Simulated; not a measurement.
All-electron atom: Xe4+ in [Kr] 4d10 5s2 5p2 (the NIST ground configuration).

All-electron calculation, Dirac Kohn-Sham, BLYP, spin-unpolarised, spherical densities, point nucleus; open shells fill j = l - 1/2 first. Program: a radial shooting solver on a logarithmic mesh with Libxc functionals.

Energy parts (hartree):
total: -7447.08005
kinetic: 7912.98852
electron-nucleus: -18023.06978
Hartree: 2849.44447
exchange-correlation: -186.44326

Orbitals (lengths in bohr, moments of r in powers of bohr; <r^-3> diverges for s and p1/2; r(90%) holds 90 % of the orbital's charge):
orbital  occ.  eigenvalue (hartree)  <r^-3>  r(90%)      <r^2>      <r^4>
1s1/2       2             -1264.164       -  0.0480  0.0009636  2.434e-06
2s1/2       2             -198.1313       -   0.177    0.01543  0.0004110
2p1/2       2             -186.2623       -   0.158    0.01139  0.0002616
2p3/2       4             -174.3259    5572   0.166    0.01267  0.0003163
3s1/2       2             -41.88386       -   0.450     0.1072    0.01749
3p1/2       2             -36.95058       -   0.445     0.1020    0.01659
3p3/2       4             -34.68369    1082   0.462     0.1099    0.01919
3d3/2       4             -25.99987   174.1   0.438    0.09194    0.01542
3d5/2       6             -25.52066   160.5   0.443    0.09424    0.01614
4s1/2       2              -8.94363       -    1.03     0.5790     0.4918
4p1/2       2              -7.19582       -    1.09     0.6315     0.6034
4p3/2       4              -6.74124   217.4    1.13     0.6792     0.6980
4d3/2       4              -3.91045   27.44    1.31     0.8703      1.261
4d5/2       6              -3.83650   25.07    1.33     0.8913      1.323
5s1/2       2              -2.25568       -    2.44      3.276      15.43
5p1/2       2              -1.79329       -    2.74      4.067      24.14
5p3/2       0              -1.72456   33.05    2.83      4.340      27.41

The highest occupied level is 5p1/2 at -48.798 eV. The density falls to 0.001 e/bohr^3 at r = 3.41 bohr.

The calculation behind this took 0.14 s (wall time) on one thread (processor not recorded).
